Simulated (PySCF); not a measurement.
B(H)3(OMe2) (C2H9BO), SMILES B.O(C)C (of its parts, which are bonded in the computed structure), neutral, multiplicity 1. Atoms are numbered in the order given.

```xyz
13

B      1.5886     0.0774     0.0000
H      2.0032    -0.4273     1.0278
H      2.0032    -0.4273    -1.0278
H      1.5784     1.3036     0.0000
C     -0.6942     0.0688    -1.1938
O     -0.0104    -0.3274     0.0000
C     -0.6942     0.0688     1.1938
H     -0.7259     1.1692    -1.2618
H     -0.1202    -0.3391    -2.0326
H     -1.7110    -0.3510    -1.1768
H     -1.7110    -0.3510     1.1768
H     -0.7259     1.1692     1.2618
H     -0.1202    -0.3391     2.0326
```

Geometry: r2SCAN-D4/def2-SVP. The structure was generated by enumeration; whether it is a known compound was not checked.

Method: PBE/def2-TZVP run with PySCF.

Symmetry labels are those of the subgroup Cs that the program uses (full group Cs).

Computed valence orbital energies around the gap with their symmetry:
```tsv
orbital	symmetry	energy (eV)
HOMO−7	A'	-12.68
HOMO−6	A'	-10.64
HOMO−5	A"	-10.56
HOMO−4	A"	-10.08
HOMO−3	A'	-9.24
HOMO−2	A'	-8.03
HOMO−1	A"	-6.70
HOMO	A'	-6.44
LUMO	A'	-0.25
LUMO+1	A'	0.35
LUMO+2	A"	1.14
LUMO+3	A'	1.31
```
